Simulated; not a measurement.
Species: Ra4+. Configuration: [Hg] 6p4. Calculated with a radial shooting solver on a logarithmic mesh with Libxc functionals: scalar-relativistic Kohn-Sham, exchange-only r2SCAN, spin-unpolarised, spherical densities, finite nucleus; meta-GGA in the generalised Kohn-Sham scheme; Fermi nuclear charge, rms radius 5.7211 fm.

Local quantities along the radius. ELF = 1/(1 + alpha^2) is the electron localisation function; alpha = (tau - tau_W)/tau_unif compares the Pauli kinetic energy density with that of the uniform gas; s = |grad rho|/(2 (3 pi^2)^(1/3) rho^(4/3)) is the reduced gradient; -r V(r) is the screened charge that the Kohn-Sham potential presents (atomic units). tau is taken from the large components.

| r (bohr) | ELF | alpha | s | -r V(r) |
|---|---|---|---|---|
| 0.0006673 | 1.000 | 0.01918 | 1.145 | 87.67 |
| 0.0009116 | 1.000 | 0.02098 | 0.9675 | 87.52 |
| 0.001245 | 0.999 | 0.02371 | 0.8348 | 87.31 |
| 0.001701 | 0.999 | 0.02794 | 0.7397 | 87.04 |
| 0.002324 | 0.999 | 0.03477 | 0.6766 | 86.66 |
| 0.003175 | 0.998 | 0.04640 | 0.6415 | 86.16 |
| 0.004338 | 0.995 | 0.06777 | 0.6327 | 85.48 |
| 0.005926 | 0.988 | 0.1110 | 0.6497 | 84.58 |
| 0.008096 | 0.958 | 0.2083 | 0.6900 | 83.41 |
| 0.01106 | 0.834 | 0.4455 | 0.7352 | 81.88 |
| 0.01511 | 0.521 | 0.9585 | 0.7089 | 79.79 |
| 0.02064 | 0.335 | 1.410 | 0.5004 | 77.30 |
| 0.0282 | 0.486 | 1.027 | 0.2951 | 74.19 |
| 0.03884 | 0.722 | 0.6199 | 0.3215 | 70.29 |
| 0.05306 | 0.677 | 0.6908 | 0.4480 | 65.59 |
| 0.07249 | 0.380 | 1.277 | 0.4191 | 59.97 |
| 0.09903 | 0.484 | 1.033 | 0.2065 | 53.80 |
| 0.1353 | 0.710 | 0.6391 | 0.3254 | 46.97 |
| 0.1848 | 0.417 | 1.182 | 0.4692 | 39.40 |
| 0.2525 | 0.422 | 1.171 | 0.1590 | 32.03 |
| 0.345 | 0.719 | 0.6251 | 0.3054 | 25.05 |
| 0.4713 | 0.464 | 1.075 | 0.5586 | 18.70 |
| 0.6438 | 0.399 | 1.227 | 0.3532 | 13.92 |
| 0.8796 | 0.665 | 0.7092 | 0.4653 | 10.31 |
| 1.202 | 0.413 | 1.191 | 0.6844 | 7.514 |
| 1.655 | 0.485 | 1.030 | 0.6728 | 6.067 |
| 2.261 | 0.680 | 0.6855 | 1.174 | 5.204 |
| 3.088 | 0.334 | 1.413 | 2.974 | 4.085 |
| 4.219 | 0.015 | 8.220 | 10.63 | 4.078 |
| 5.764 | 0.000 | 137.8 | 62.48 | 4.024 |

On this mesh the ELF has minima near r = 0.021, 0.084, 0.22, 0.55, 1.4 bohr, which separate the shells, and maxima near 0.045 (0.74), 0.14 (0.71), 0.34 (0.72), 0.88 (0.67), 2.3 (0.68).

Self-consistent cycle (total energy in hartree, residual of the potential): 1: -24920.94213, 2e+01; 2: -24948.49843, 1e+01; 3: -24956.88623, 1e+00; 4: -24957.10483, 7e-01; 5: -24957.14338, 5e-02; 6: -24957.16141, 1e-03; 7: -24957.16159, 1e-03; 8: -24957.16161, 8e-04; 9: -24957.16161, 2e-05; 10: -24957.16161, 1e-05; 11: -24957.16161, 9e-07.

The calculation behind this took 0.19 s on one thread (processor not recorded).
